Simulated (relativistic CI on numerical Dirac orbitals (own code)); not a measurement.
What each ingredient does to the levels of Sg³¹⁺

Base calculation: Dirac-Coulomb-Breit CI, KLI orbitals optimised for each configuration, model QED, unscaled Slater integrals.

CI space (outside the closed core [Kr] 4d10 4f14): 5s2.5p6.5d7, 5s2.5p6.5d6.5f, 5s2.5p5.5d8, 5s2.5p4.5d9, 5s2.5p6.5d6.6s, 5s2.5p6.5d6.5g, 5s.5p6.5d8, 5s2.5p6.5d6.6p, 5s2.5p6.5d5.5f.6s, 5s2.5p6.5d5.6s2, 5p6.5d9, 5s2.5p6.5d6.6d, 5s2.5p6.5d5.6p2, 5s.5p5.5d9, 5s2.5p6.5d6.7s, 5s.5p6.5d7.6s. Levels of other configurations are missing.

The lowest level and the first level of each name with at least 55 % of one term (blank where a level has no safe partner in the second run):

```tsv
Level	Base (cm⁻¹)	Shift (cm⁻¹)
5s2.5p6.5d7 4F_9/2	0	0
5s2.5p6.5d7 4F_7/2	204760	0
5s2.5p6.5d7 4P_5/2	230962	+2
5s2.5p6.5d7 2H_11/2	245339	0
5s2.5p6.5d7 2F_7/2	257758	+3
5s2.5p6.5d7 2F_5/2	264591	+5
5s2.5p6.5d7 2D_3/2	306595	+7
5s2.5p6.5d7 4F_5/2	427442	0
5s2.5p6.5d7 2H_9/2	452819	0
5s2.5p5.5d8 4G°_11/2	1381865	+904
```

At this charge energies of transitions that change n are usually good to better than 1 %, and those within a shell (Δn = 0) to a few per cent. Terms inside the open d or f shell come out 10 to 20 % too wide with unscaled integrals.

(1) One thing was changed in a second run, which moved the levels as shown. Which?
A. configuration mixing switched off
B. P86 correlation estimate
C. QED terms removed
D. Breit term removed

## Answers

(1) B. P86 correlation estimate. A correlation estimate moves all levels of a configuration together before mixing; mixed levels move by a weighted share.

LS names give the leading component of a level, which can be under half, so a name can repeat, a term be missing and a line seem to break the LS rules.

Run times: of two timed runs behind this, the shorter needed 3.3 s of wall time and the longer 3.4 s, on one thread (processor not recorded).
